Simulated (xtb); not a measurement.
C2H10Al2O2, singlet, from a rough starting geometry (GFN-xTB shapes and energies of metal compounds can be far from the true ones); GFN2-xTB run with xtb.

xtb was given this input:
```
$ xtb mol.xyz --gfn 2 --opt vtight --json

# file mol.xyz
16

Al     1.38855046    -0.22390678     0.00266774
Al    -1.34073350     0.23394035     0.03490330
O      0.26883026     1.20605717     0.08751282
C      0.49064865     2.59645350     0.16471423
H      1.40113500     2.74965773     0.83680617
H      0.57707310     3.08956461    -0.70977814
H     -0.38359514     2.99499241     0.78184421
H      2.08645410    -0.41257388     1.36938682
H      2.10011604    -0.32652841    -1.39235204
O     -0.19730468    -1.23568704    -0.06784919
C     -0.52325991    -2.54976208    -0.12320738
H     -1.55416534    -2.64493884    -0.34439104
H     -0.00342116    -2.97744355    -1.03923091
H     -0.24412668    -3.08138675     0.75702964
H     -2.11530981     0.33742069     1.32147665
H     -1.97972949     0.40487491    -1.37902645
```

Question: Write the output that xtb gives for this input, abridged.

Answer: 
```
   ID    Z sym.   atoms
    1   13 Al     1, 2
    2    8 O      3, 10
    3    6 C      4, 11
    4    1 H      5-9, 12-16

           -------------------------------------------------
          |                Calculation Setup                |
           -------------------------------------------------

           -------------------------------------------------
          |                 G F N 2 - x T B                 |
           -------------------------------------------------

          ...................................................
          :                      SETUP                      :
          :.................................................:
          :  # basis functions                  46          :
          :  # atomic orbitals                  44          :
          :  # shells                           24          :
          :  # electrons                        36          :
          :  max. iterations                   250          :
          :  Hamiltonian                  GFN2-xTB          :
          :  restarted?                      false          :
          :  GBSA solvation                  false          :
          :  PC potential                    false          :
          :  electronic temp.          300.0000000     K    :
          :  accuracy                    1.0000000          :
          :  -> integral cutoff          0.2500000E+02      :
          :  -> integral neglect         0.1000000E-07      :
          :  -> SCF convergence          0.1000000E-05 Eh   :
          :  -> wf. convergence          0.1000000E-03 e    :
          :  Broyden damping             0.4000000          :
          :  net charge                          0          :
          :  unpaired electrons                  0          :
          ...................................................

 iter      E             dE          RMSdq      gap      omega  full diag
   1    -19.8144576 -0.198145E+02  0.160E+01    5.81       0.0  T
   2    -19.9702962 -0.155839E+00  0.128E+01    5.88       1.0  T
   3    -19.9606164  0.967990E-02  0.280E+00    5.63       1.0  T
   4    -19.9965621 -0.359458E-01  0.171E+00    5.90       1.0  T
   5    -19.9975995 -0.103739E-02  0.394E-01    5.90       1.0  T
   6    -19.9977250 -0.125518E-03  0.218E-01    5.87       1.0  T
   7    -19.9977508 -0.257541E-04  0.109E-01    5.86       1.0  T
   8    -19.9977522 -0.138139E-05  0.624E-02    5.86       1.0  T
   9    -19.9977548 -0.262221E-05  0.317E-02    5.86       1.0  T
  10    -19.9977552 -0.390144E-06  0.271E-03    5.86       9.2  T
  11    -19.9977552 -0.100691E-07  0.132E-03    5.86      19.0  T
  12    -19.9977552 -0.591317E-09  0.259E-04    5.86      96.6  T
  13    -19.9977552 -0.793534E-10  0.183E-04    5.86     136.7  T

   *** convergence criteria satisfied after 13 iterations ***

         :::::::::::::::::::::::::::::::::::::::::::::::::::::
         ::                     SUMMARY                     ::
         :::::::::::::::::::::::::::::::::::::::::::::::::::::
         :: total energy             -19.829841355656 Eh    ::
         :: gradient norm              0.155113980501 Eh/a0 ::
         :: HOMO-LUMO gap              5.860854395831 eV    ::
         ::.................................................::
         :: SCC energy               -19.997729213641 Eh    ::
         :: -> isotropic ES            0.085580665722 Eh    ::
         :: -> anisotropic ES          0.012581980616 Eh    ::
         :: -> anisotropic XC         -0.005096266861 Eh    ::
         :: -> dispersion             -0.011083725542 Eh    ::
         :: repulsion energy           0.167887857986 Eh    ::
         :: add. restraining           0.000000000000 Eh    ::
         :: total charge               0.000000000000 e     ::
         :::::::::::::::::::::::::::::::::::::::::::::::::::::

      -----------------------------------------------------------
     |                   =====================                   |
     |                        A N C O P T                        |
     |                   =====================                   |
     |               Approximate Normal Coordinate               |
     |                Rational Function Optimizer                |
      -----------------------------------------------------------
      -----------------------------------------------------------
     |                   =====================                   |
     |                        A N C O P T                        |
     |                   =====================                   |
     |               Approximate Normal Coordinate               |
     |                Rational Function Optimizer                |
      -----------------------------------------------------------

          ...................................................
          :                      SETUP                      :
          :.................................................:
          :   optimization level         verytight          :
          :   max. optcycles                   320          :
          :   ANC micro-cycles                  20          :
          :   degrees of freedom                42          :
          :.................................................:
          :   RF solver                   davidson          :
          :   write xtbopt.log                true          :
          :   linear?                        false          :
          :   energy convergence         0.1000000E-06 Eh   :
          :   grad. convergence          0.2000000E-03 Eh/α :
          :   maxmium RF displ.          1.0000000          :
          :   Hlow (freq-cutoff)         0.1000000E-01      :
          :   Hmax (freq-cutoff)         5.0000000          :
          :   S6 in model hess.         20.0000000          :
          ...................................................

generating ANC from exact Hessian ...
Using Lindh-Hessian (1995)
[...]
 * total energy  :   -19.8465480 Eh     change       -0.1028516E-05 Eh
 * total energy  :   -19.8465492 Eh     change       -0.1161315E-05 Eh
 * total energy  :   -19.8465508 Eh     change       -0.1670090E-05 Eh
 * total energy  :   -19.8465526 Eh     change       -0.1746864E-05 Eh
 * total energy  :   -19.8465543 Eh     change       -0.1701592E-05 Eh
 * total energy  :   -19.8465559 Eh     change       -0.1639357E-05 Eh
 * total energy  :   -19.8465571 Eh     change       -0.1171522E-05 Eh
 * total energy  :   -19.8465573 Eh     change       -0.2327069E-06 Eh
 * total energy  :   -19.8465578 Eh     change       -0.4823270E-06 Eh
 * total energy  :   -19.8465579 Eh     change       -0.1360351E-06 Eh
 * total energy  :   -19.8465581 Eh     change       -0.1910961E-06 Eh
 * total energy  :   -19.8465582 Eh     change       -0.8981720E-07 Eh
   *** GEOMETRY OPTIMIZATION CONVERGED AFTER 39 ITERATIONS ***
         :: total energy             -19.846558225848 Eh    ::
[...]
          |                Property Printout                |
           -------------------------------------------------

    * Orbital Energies and Occupations

         #    Occupation            Energy/Eh            Energy/eV
      -------------------------------------------------------------
         1        2.0000           -0.7185269             -19.5521
       ...           ...                  ...                  ...
         6        2.0000           -0.5825300             -15.8514
         7        2.0000           -0.5649284             -15.3725
         8        2.0000           -0.5613910             -15.2762
         9        2.0000           -0.5604703             -15.2512
        10        2.0000           -0.5501914             -14.9715
        11        2.0000           -0.4989167             -13.5762
        12        2.0000           -0.4742813             -12.9059
        13        2.0000           -0.4731386             -12.8748
        14        2.0000           -0.4694054             -12.7732
        15        2.0000           -0.4579723             -12.4621
        16        2.0000           -0.4301132             -11.7040
        17        2.0000           -0.3963785             -10.7860
        18        2.0000           -0.3842569             -10.4562 (HOMO)
        19                         -0.1673889              -4.5549 (LUMO)
        20                         -0.1551273              -4.2212
        21                         -0.1336182              -3.6359
        22                         -0.1293623              -3.5201
        23                         -0.1060368              -2.8854
        24                         -0.0884424              -2.4066
        25                         -0.0770423              -2.0964
        26                         -0.0698490              -1.9007
        27                         -0.0322625              -0.8779
        28                         -0.0124073              -0.3376
        29                          0.0143125               0.3895
       ...                                ...                  ...
        44                          1.2798462              34.8264
      -------------------------------------------------------------
                  HL-Gap            0.2168681 Eh            5.9013 eV
             Fermi-level           -0.2758229 Eh           -7.5055 eV

     #   Z          covCN         q      C6AA      α(0)
     1  13 Al       4.067     0.440    91.809    19.525
     2  13 Al       4.067     0.440    91.808    19.525
     3   8 O        2.305    -0.286    18.709     5.842
     4   6 C        3.664     0.039    20.180     6.443
     5   1 H        0.924     0.058     2.225     2.333
     6   1 H        0.924     0.059     2.214     2.327
     7   1 H        0.924     0.058     2.225     2.333
     8   1 H        0.882    -0.184     9.687     4.872
     9   1 H        0.882    -0.184     9.687     4.872
    10   8 O        2.305    -0.286    18.709     5.842
    11   6 C        3.664     0.039    20.180     6.443
    12   1 H        0.924     0.058     2.226     2.333
    13   1 H        0.924     0.058     2.224     2.332
    14   1 H        0.924     0.059     2.215     2.327
    15   1 H        0.882    -0.184     9.685     4.871
    16   1 H        0.882    -0.184     9.684     4.871

 Mol. C6AA /au·bohr⁶  :       3287.166395
 Mol. C8AA /au·bohr⁸  :     117928.949251
 Mol. α(0) /au        :         97.092029

Wiberg/Mayer (AO) data.
largest (>0.10) Wiberg bond orders for each atom

 ---------------------------------------------------------------------------
     #   Z sym  total        # sym  WBO       # sym  WBO       # sym  WBO
 ---------------------------------------------------------------------------
     1  13 Al   3.379 --     8 H    0.873     9 H    0.873     3 O    0.734
                            10 O    0.734     2 Al   0.104
     2  13 Al   3.379 --    16 H    0.873    15 H    0.873    10 O    0.734
                             3 O    0.734     1 Al   0.104
     3   8 O    2.517 --     4 C    0.953     1 Al   0.734     2 Al   0.734
     4   6 C    3.935 --     6 H    0.982     5 H    0.980     7 H    0.980
                             3 O    0.953
     5   1 H    0.997 --     4 C    0.980
     6   1 H    0.996 --     4 C    0.982
     7   1 H    0.997 --     4 C    0.980
     8   1 H    0.966 --     1 Al   0.873
     9   1 H    0.966 --     1 Al   0.873
    10   8 O    2.517 --    11 C    0.953     1 Al   0.734     2 Al   0.734
    11   6 C    3.935 --    14 H    0.982    13 H    0.980    12 H    0.980
                            10 O    0.953
    12   1 H    0.997 --    11 C    0.980
    13   1 H    0.997 --    11 C    0.980
    14   1 H    0.996 --    11 C    0.982
    15   1 H    0.966 --     2 Al   0.873
    16   1 H    0.966 --     2 Al   0.873
 ---------------------------------------------------------------------------

Topologies differ in total number of bonds
Writing topology from bond orders to xtbtopo.mol

molecular dipole:
                 x           y           z       tot (Debye)
 q only:       -0.001       0.000      -0.000
   full:       -0.001       0.000      -0.000       0.002
molecular quadrupole (traceless):
                xx          xy          yy          xz          yz          zz
 q only:       -7.095       4.104      13.817       0.279       1.353      -6.722
  q+dip:       -8.046       3.627      10.497       0.272       0.714      -2.451
   full:       -6.442       4.846      18.291       0.139       1.269     -11.849

optimized geometry written to: xtbopt.xyz

           -------------------------------------------------
          | TOTAL ENERGY              -19.846558225848 Eh   |
          | GRADIENT NORM               0.000123073353 Eh/α |
          | HOMO-LUMO GAP               5.901280356744 eV   |
           -------------------------------------------------

normal termination of xtb
```
